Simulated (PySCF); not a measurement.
## Field gradients at the hydrogen positions

C6H6Cl3F.
Z-matrix (Å and degrees, GFN2-xTB geometry), rows numbered from 1:
```
F 
C   1  1.3390
C   2  1.3197  1  126.37
C   3  1.4970  2  110.59  1   179.35
C   4  1.5501  3  104.83  2     6.76
C   5  1.5249  4  111.24  3   110.73
Cl  6  1.7753  5  111.29  4   -58.68
Cl  6  1.7807  5  110.37  4    61.86
Cl  6  1.7811  5  110.46  4  -179.32
C   2  1.4970  1  119.06  3   179.42
H   3  1.0733  2  126.81  1    -0.38
H   4  1.0917  3  110.70  2  -112.74
H   4  1.0901  3  111.40  2   127.87
H   5  1.0919  4  110.92  3  -131.02
H  10  1.0908  2  111.28  1    52.96
H  10  1.0918  2  110.76  1   -66.74
```

Level: PBE0/pcSseg-1 (PySCF, non-relativistic); Q(2H) = 0.00286 b; rigid geometry, the same for H and D, with no vibrational averaging.

Q: Give the electric field gradient Vzz (the principal value of largest size), its asymmetry and the 2H coupling at each hydrogen.

A: 
| atom | bonded to | bond length (Å) | Vzz (au) | η | χzz (kHz) |
| --- | --- | --- | --- | --- | --- |
| H11 | C3 | 1.073 | 0.3446 | 0.06 | 232 |
| H12 | C4 | 1.092 | 0.3039 | 0.03 | 204 |
| H13 | C4 | 1.090 | 0.3008 | 0.05 | 202 |
| H14 | C5 | 1.092 | 0.2958 | 0.04 | 199 |
| H15 | C10 | 1.091 | 0.2990 | 0.05 | 201 |
| H16 | C10 | 1.092 | 0.3030 | 0.02 | 204 |

Q: Give the 2H NMR doublet splittings at H16 for a magnetic field along the z, y and x axes of the gradient: 3χ/2, 3χ(1 + η)/4, 3χ(1 − η)/4.

A: With |χ| = 203.6 kHz and η = 0.025: 305, 156 and 149 kHz, to first order and without motion.

Isolated species at its GFN2-xTB geometry, gas phase. GFN2-xTB bond lengths can be off by several hundredths of an ångström, more for odd bonds, and the gradients follow them. These gradients aren't converged with respect to the basis.

Timing: the PBE0/pcSseg-1 NMR shielding run behind this (16 atoms in its input) needed 79 s of wall time on one thread (processor not recorded).
